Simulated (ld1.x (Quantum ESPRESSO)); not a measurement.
Plane-wave convergence, TM potential for H

- Element: H (Z = 1)
- Generator: ld1.x (Quantum ESPRESSO) 7.5
- Type: norm-conserving Troullier–Martins (Kleinman–Bylander form)
- Functional: Wu–Cohen
- Relativity: non-relativistic
- Frozen core: none
- Valence charge: 1
- Reference configuration: 1s1
- Partial waves: 1s (bound): rc 1.25 bohr; 2p channel at 0.05 Ry: rc 0.95 bohr
- Local potential: the p channel
- Core correction: none

The pseudo-atom Hamiltonian at the reference potential is diagonalised in spherical Bessel functions j_l(qr) that vanish at 20 bohr, with q² up to the cutoff. All-electron valence levels (Ry): 1s -0.4680.

Problem. How do the lowest levels (Ry) of each channel move with the cutoff, and are there ghosts?

Solution.

```tsv
cutoff (Ry)	s #1	s #2	p #1	p #2	d #1	d #2	f #1	f #2	Σ f·Δε (mRy)
8	-0.4179	0.0130	0.0302	0.1019	0.0772	0.1849	0.1193	0.2589	50.1
10	-0.4310	0.0123	0.0302	0.1019	0.0772	0.1849	0.1193	0.2589	37.0
12	-0.4413	0.0118	0.0302	0.1019	0.0772	0.1849	0.1193	0.2589	26.7
15	-0.4492	0.0114	0.0302	0.1019	0.0772	0.1849	0.1193	0.2589	18.8
18	-0.4576	0.0110	0.0302	0.1018	0.0772	0.1849	0.1193	0.2589	10.4
21	-0.4613	0.0108	0.0302	0.1018	0.0772	0.1849	0.1193	0.2589	6.7
25	-0.4639	0.0107	0.0302	0.1018	0.0772	0.1849	0.1193	0.2589	4.1
30	-0.4662	0.0106	0.0302	0.1018	0.0772	0.1849	0.1193	0.2589	1.8
35	-0.4673	0.0106	0.0302	0.1018	0.0772	0.1849	0.1193	0.2589	0.7
40	-0.4677	0.0105	0.0302	0.1018	0.0772	0.1849	0.1193	0.2589	0.3
45	-0.4678	0.0105	0.0302	0.1018	0.0772	0.1849	0.1193	0.2589	0.2
400	-0.4680	0.0105	0.0302	0.1018	0.0772	0.1849	0.1193	0.2589	0.0
```

Result: no extra level below or beside the all-electron valence levels (s, p, d, f tested); 10 mRy is reached at 21 Ry and 1 mRy at 35 Ry.

Cost: the run behind this took 0.2 s of wall time on one thread (processor not recorded).
